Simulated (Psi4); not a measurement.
H₃Si (SMILES [SiH3]), doublet, at a GFN2-xTB geometry.

Input for Psi4:
```
memory 2 GB

molecule mol {
0 2
Si    0.001724    0.000466    0.056068
H    -0.010252    1.411631   -0.273345
H     1.216916   -0.707481   -0.293446
H    -1.230798   -0.710680   -0.218166
}

set {
  basis def2-sv(p)
  reference uhf
  freeze_core true
}

energy('mp2')
print_variables()
```

Predict the SCF-reference <S^2> from MP2/def2-SV(P) in Psi4.

0.756

What is the computed number of basis functions (MP2/def2-SV(P))?

24

These values belong to the state on which the SCF converged, which isn't shown to be the lowest.
